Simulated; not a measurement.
Starting geometry of a relaxation: H2OSi2, drawn as O[Si]#[SiH].

```xyz
5

Si    -0.2402    -0.1984     0.0438
O     -1.9665    -0.3820     0.0966
Si     1.6551     0.0036    -0.0142
H     -2.5652     0.4173    -0.0673
H      3.1167     0.1594    -0.0589
```
Charge 0, spin multiplicity 1.

Problem. Where does a relaxation with PBE/def2-TZVP, restricted take it?

Solution. After 32 energy evaluations the energy has fallen by 49.4 kcal/mol and it rearranges. Against the intended bonding: Newly counted as bonds: Si1–H5 (3.38 → 1.75 Å). The end point (C1): minimum.

Final geometry:
```xyz
5

Si     0.0106     0.3832     0.3288
O     -1.4532    -0.3970     0.3073
Si     2.0724     0.8736     0.1653
H     -1.9787    -0.3078    -0.5068
H      1.3488    -0.5521    -0.2946
```

Another start of this set ends 28.7 kcal/mol lower at this level (bonds 2 H–Si, 2 O–Si, 1 Si–Si; Cs). The run left the plane of its flat start without a push: numerical noise or an electronic solution of lower symmetry broke it. Bonds are judged by distance (1.2 times the sum of covalent radii, 1.32 for bridging hydrogen, 1.5 where pieces are held stiffly; atoms across a flat four-ring of two O, N, S or halogen bridges, and doubly bridged s-block atoms, are not joined).
